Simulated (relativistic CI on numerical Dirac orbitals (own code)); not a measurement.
A reference radial Dirac CI calculation of Rg gave the lowest total energy -46038.68251 Ha in 13 SCF steps, from this input:

```
atom Rg  Z=111  charge=0  electrons=111
nucleus A=282  rms_radius_fm=6.0522
hamiltonian dirac-coulomb  breit=on  qed=on  c_scale=1
orbitals kli  potential=per-configuration
slater_scale 1
correlation none
mixing on
grid step=0.0125 r_max=323.6
scf mixing=0.4 start=green max_iterations=150 tolerance=2e-08 node_fill=0.05
configurations
  [Rn] 5f14 6d10 7s
end
```

One setting was then changed (and the iteration limit cut to 66), and the output read:

```
error: configuration [Rn] 5f14 6d10 7s has 111 electrons, the ion has 109
end: refused
```

(1) Which setting was changed?
A. charge
B. Breit term
C. Slater scale
D. SCF tolerance

## Answers

(1) A. The charge 2. This setting is bad on purpose; its numbers may not be properties of the ion.
